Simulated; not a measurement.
Calculated with an electronic-structure code (gas phase, PBE0-D4/def2-TZVP geometries, no zero-point term in ΔE). CBS: MP2 limit from def2 TZ/QZ plus the TZ coupled-cluster correction, frozen cores. This one scheme is used for every species. Functionals use def2-TZVPP. B3LYP here is the variant with VWN-RPA as its local correlation; programs differ in this. def2 core potentials past Kr. For In outer-core shells are correlated without core-valence functions, which leaves a few kJ/mol of doubt a bond. Each species was taken in one conformer, which may not be the lowest.

Reaction (ligand exchange at the In–C bond): `[OH][InH][CH2][SiH3]` + NH₃ → `[NH2][InH][OH]` + `C[SiH3]`

`[OH][InH][CH2][SiH3]`:

Cartesian coordinates in Å:
```
O 2.217 -1.251 0.662
In 0.834 -0.139 1.572
C -0.411 0.965 0.204
Si -1.042 -0.086 -1.197
H 2.166 -1.212 -0.296
H 0.897 -0.266 3.272
H 0.207 1.776 -0.197
H -1.234 1.418 0.761
H -1.907 0.671 -2.144
H 0.104 -0.644 -1.968
H -1.833 -1.233 -0.670
```

NH₃:

```xyz
4

N    -0.040    0.164    0.225
H     0.939    0.106   -0.027
H    -0.362   -0.782    0.388
H    -0.536    0.511   -0.587
```

`[NH2][InH][OH]`:

Z-matrix (Å, degrees):
```
N
In 1 2.003
H 1 1.007 2 120.9
H 1 1.009 2 117.7 3 -140.7
O 2 1.990 1 107.5 3 159.0
H 2 1.701 1 129.7 3 -26.0
H 5 0.959 2 113.7 1 175.5
```

`C[SiH3]`:

Cartesian coordinates in Å:
```
C -0.221 0.459 0.846
Si 0.197 -0.410 -0.757
H -1.280 0.722 0.879
H 0.361 1.377 0.952
H -0.003 -0.182 1.703
H -0.598 -1.660 -0.901
H 1.641 -0.771 -0.799
H -0.098 0.466 -1.923
```

```csv
level,ΔE (kcal/mol),difference from CCSD(T)/CBS
r2SCAN-D4,-4.7,-0.7
B97M-V,-4.8,-0.8
PBE0-D4,-3.7,0.3
B3LYP-D4,-4.9,-0.9
r2SCAN0-D4,-4.4,-0.4
BHLYP-D4,-4.7,-0.7
ωB97X-V,-5.2,-1.2
revPBE,-5.1,-1.1
r2SCANh,-4.9,-0.9
LC-ωPBE,-5.9,-1.9
RPA@PBE/def2-TZVPP,-3.7,0.3
HF/def2-SVP,-6.2,-2.2
CCSD(T)/def2-SVP,-4.8,-0.8
SCS-MP2/def2-TZVPP,-4.5,-0.5
CCSD(T)/def2-TZVPP,-3.8,0.2
HF/CBS(def2),-7.3,-3.3
CCSD(T)/CBS,-4.0,0
```

Largest T1 diagnostic among the species: 0.016.

The D4 term adds +1.5 kcal/mol with B3LYP and +0.9 kcal/mol with PBE0; it sums over pairs of atoms, weighted by their polarisabilities, and B3LYP, whose exchange is more repulsive, gets the larger term. In def2-TZVPP, CCSD(T) changes the Hartree–Fock value by +3.4 kcal/mol (the triples alone add +0.4 kcal/mol) and MP2 changes it by +3.6 kcal/mol. Leaving LDA and LC-ωPBE aside and taking each functional with its dispersion term where it has one, the values, not all of them listed here, spread over 2.2 kcal/mol, from CAM-B3LYP-D4 to HSE06-D4.

CCSD(T)/CBS has its own doubt, a few kJ/mol and more with outer-core shells, so smaller differences from it don't rank the levels.

Wall-clock times of runs on species here (4 to 11 atoms): PBE0-D4/def2-TZVPP single point (4 runs), 0.46 to 3.5 s each; B3LYP-D4/def2-TZVPP single point (4 runs), 0.83 to 6 s each; r2SCAN-D4/def2-TZVPP single point (4 runs), 1.4 to 5.5 s each; r2SCAN0-D4/def2-TZVPP single point (4 runs), 0.86 to 5.5 s each; B97M-V/def2-TZVPP single point (4 runs), 1.2 to 11 s each; PBE0-D4/def2-TZVP vibrational analysis (4 runs), 7.5 s to 2.7 min each. They ran on 2 to 4 threads of various AMD EPYC and Arm Neoverse processors. The hosts were shared, and the program was a development build.
